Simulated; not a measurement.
The aim was a calculation of C₄H₉Cl₃Sn, charge -1, doublet, at the geometry of the source list (a state made from the parent by changing its charge; the spin is typed, not shown lowest) (all electrons, no relativity) (a gas-phase anion, which may not be bound at this level) with R2SCAN/STO-3G.

Input for the program:
Input:
```yaml
crystal:
  periodic: [false, false, false]
  atoms:
    - {symbol: C, position_ang: [-2.55570000, 0.21460000, 0.05930000]}
    - {symbol: C, position_ang: [-1.07930000, 0.34140000, -0.29060000]}
    - {symbol: C, position_ang: [-0.31020000, -0.93140000, 0.04990000]}
    - {symbol: C, position_ang: [1.08890000, -0.96070000, -0.48800000]}
    - {symbol: Sn, position_ang: [2.46520000, 0.66390000, 0.34860000]}
    - {symbol: Cl, position_ang: [2.88530000, 2.37870000, -1.19710000]}
    - {symbol: Cl, position_ang: [1.72010000, 1.73630000, 2.30180000]}
    - {symbol: Cl, position_ang: [4.57080000, -0.20270000, 0.90680000]}
    - {symbol: H, position_ang: [-3.03530000, -0.54530000, -0.55730000]}
    - {symbol: H, position_ang: [-3.06480000, 1.16040000, -0.09950000]}
    - {symbol: H, position_ang: [-2.67630000, -0.06830000, 1.10360000]}
    - {symbol: H, position_ang: [-0.64780000, 1.17620000, 0.26630000]}
    - {symbol: H, position_ang: [-0.97110000, 0.56080000, -1.35220000]}
    - {symbol: H, position_ang: [-0.30980000, -1.08030000, 1.13240000]}
    - {symbol: H, position_ang: [-0.83350000, -1.78830000, -0.39220000]}
    - {symbol: H, position_ang: [1.62230000, -1.87260000, -0.23250000]}
    - {symbol: H, position_ang: [1.13130000, -0.78260000, -1.55940000]}
basis:
  gaussian:
    orbitals: STO-3G
hamiltonian:
  xc: r2scan
total_charge: -1
magnetization: {spin_polarized: true, initial_magnetization: 1}
kpoints:
  mp_grid: {grid: [1, 1, 1]}
```

The log (banner, timings and long lists left out):

```
Error: invalid value for `basis.gaussian`: such a run doesn't read kpoints; remove what it names
```

Why isn't this the intended calculation, and what should change?

A plane-wave key was typed in a Gaussian-basis run. The program stops before any SCF cycle: `Error: invalid value for 'basis.gaussian': such a run doesn't read kpoints; remove what it names`. Mend: drop it.
```diff
 magnetization: {spin_polarized: true, initial_magnetization: 1}
-kpoints:
-  mp_grid: {grid: [1, 1, 1]}
```
The mended run converges to -7487.04234 Eh.
